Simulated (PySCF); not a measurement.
[Zn(CH3)(OCH3)], neutral singlet in the gas phase. 

Cartesian coordinates (Å):
```xyz
10

Zn    -0.3267     0.1039     0.0829
C     -0.8953    -1.5616     0.8668
H     -1.7040    -2.0255     0.2667
H     -1.2811    -1.3967     1.8933
H     -0.0535    -2.2807     0.9252
O      0.2607     1.7018    -0.4721
C      0.1875     2.2026    -1.7752
H      0.7514     1.5959    -2.5305
H      0.6314     3.2264    -1.8083
H     -0.8574     2.3053    -2.1678
```
Charge 0, spin multiplicity 1.

All levels are single points at this geometry (PBE-D3(BJ)/def2-SVP); Pople sets use spherical d functions. Orbital energies aren't observables, and empty levels follow the basis.

SVWN5/6-31G* (LANL2DZ on Zn) in PySCF gives HOMO (eV) = -5.25.

**Question.** Estimate the HOMO (eV) from each of these levels: B3LYP-D3(BJ)/def2-TZVP in PySCF; TPSSh-D3(BJ)/def2-TZVP in PySCF; B3LYP/6-31G* (LANL2DZ on Zn) in PySCF; M06-2X/6-31G* (LANL2DZ on Zn) in PySCF; HF/STO-3G in PySCF.

**Answer.** 
```json
[
 {"level": "B3LYP-D3(BJ)/def2-TZVP in PySCF", "HOMO (eV)": "-6.89"},
 {"level": "TPSSh-D3(BJ)/def2-TZVP in PySCF", "HOMO (eV)": "-6.30"},
 {"level": "B3LYP/6-31G* (LANL2DZ on Zn) in PySCF", "HOMO (eV)": "-6.41"},
 {"level": "M06-2X/6-31G* (LANL2DZ on Zn) in PySCF", "HOMO (eV)": "-8.25"},
 {"level": "HF/STO-3G in PySCF", "HOMO (eV)": "-3.97"}
]
```
